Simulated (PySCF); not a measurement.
Structure elucidation problem

The spectra below were simulated for a compound C₇H₇NO₂.

1H NMR (600 MHz, computed): δ 9.19 (d, 2H), 8.14 (d, 2H), 4.17 (s, 3H).

13C{1H} NMR (computed): δ 173.0, 156.6, 141.8, 128.5, 54.5.

PySCF calculation with GIAO PBE0/pcSseg-1 shieldings and GFN2-xTB geometry; no relativistic terms, fast rotation and ring inversion assumed for equivalent nuclei, one computed conformer, gas phase.

Referencing at the same level of theory: 1H, 13C vs TMS.

Choose the structure that fits.
A. Cc1cccc([N+](=O)[O-])c1
B. COC(=O)c1ccncc1
C. COC(=O)c1ccccn1

Results:

B. 

- The formula gives 5 degrees of unsaturation (1 ring in the answer).
- 5 carbon signals for 7 carbons: some carbons are equivalent by symmetry or fast rotation.
- Carbon types of the structure: 2 × C, 4 × CH, 1 × CH3, which accounts for all hydrogens.
- δC 173.0: ester carbonyl carbon; lone-pair donation from the attached heteroatom keeps it upfield of a ketone carbonyl.
- δC 156.6: aromatic CH next to a ring nitrogen; the adjacent pyridine-type nitrogen withdraws density from it.
- δC 141.8: substituted aromatic carbon.
- δC 128.5: aromatic CH; the aromatic region.
- δH 9.19: hydrogen on an aromatic CH next to a ring nitrogen; ring current plus the neighbouring ring nitrogen.

The others: Cc1cccc([N+](=O)[O-])c1 would give 7 carbon signals, not 5; COC(=O)c1ccccn1 would give 7 carbon signals, not 5.

Shifts are as computed. Against solution values, carbons near 30 ppm lie about +3 ppm off and those near 130 ppm about +5 ppm. Of 1211 compounds with measured shifts, 218 miss one by over three times the rms of a fit or turn the order of signals round; such compounds aren't used in these exercises. No couplings were computed; multiplicities are counted from neighbouring protons, with m where these are inequivalent, close in shift, in a saturated or five-membered ring or joined by F or P, and br s for small geminal =CH2 splittings.

Run times: 3 timed runs behind this (PBE0/pcSseg-1 NMR shielding; inputs of 17 atoms) needed 31 to 40 s of wall time each, on one thread (processor not recorded).
